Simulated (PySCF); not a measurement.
A side-by-side comparison of computed properties.

First species: C7H14.
InChI=1S/C7H14/c1-3-7-5-4-6(7)2/h6-7H,3-5H2,1-2H3/t6-,7-/m1/s1

Second species: C5H9FS2.
InChI=1S/C5H9FS2/c1-5(6)2-3-7-8-4-5/h2-4H2,1H3/t5-/m1/s1

Levels: PBE0/def2-SVPD for HOMO energy, LUMO energy, HOMO–LUMO gap and static isotropic polarisability; TDDFT PBE0/def2-SVPD for lowest singlet excitation; TDA PBE0/def2-SVPD for lowest triplet excitation (Tamm–Dancoff). Geometries: GFN2-xTB. Each structure is a single optimised conformer of the isolated species, non-relativistic unless stated; the electronic structure was computed with PySCF and density fitting.

The conformers computed, where there is a choice (atom-mapped SMILES and torsion angles):
- `[CH3:1][CH2:2][C@@H:3]1[CH2:4][CH2:5][C@H:6]1[CH3:7]`: C1–C2–C3–C4 -71°

The conformers of `C[C@@]1(F)CCSSC1` aren't listed.

Values for the first species:

| Property | Result |
| --- | --- |
| HOMO energy | -8.00 eV |
| LUMO energy | 0.88 eV |
| HOMO–LUMO gap | 8.88 eV |
| Lowest singlet excitation | 7.78 eV |
| Lowest triplet excitation (Tamm–Dancoff) | 7.67 eV |
| Static isotropic polarisability | 82.2 au |

Q: Estimate the same properties for the second species, and the change in each.

A: 
```
                                property     first    second  second less first
                             HOMO energy  -8.00 eV  -6.56 eV           +1.44 eV
                             LUMO energy   0.88 eV  -0.69 eV           -1.57 eV
                           HOMO–LUMO gap   8.88 eV   5.87 eV           -3.01 eV
               lowest singlet excitation   7.78 eV   4.33 eV           -3.45 eV
lowest triplet excitation (Tamm–Dancoff)   7.67 eV   3.65 eV           -4.02 eV
         static isotropic polarisability   82.2 au   96.6 au           +14.4 au
```

On the first: The principal polarisabilities are 72.4, 81.5 and 92.5 au; their mean is the isotropic value. In wavenumbers S1 is 62800 cm⁻¹ (1 eV = 8065.54 cm⁻¹).

On the second: The vertical singlet–triplet gap S1 − T1 is 0.68 eV (TDDFT singlet less Tamm–Dancoff triplet; S1: HOMO→LUMO, weight 0.98; T1: HOMO→LUMO, weight 0.96). The principal polarisabilities are 83.3, 100.2 and 106.4 au; their mean is the isotropic value.

Timing: of two timed runs behind this (TDDFT PBE0/def2-SVPD; inputs of 17 to 21 atoms), the shorter took 37 s of wall time and the longer 56 s, on one thread of Arm Neoverse V2 or Intel Xeon 6975P-C. The hosts were shared with other jobs, which can slow a run.
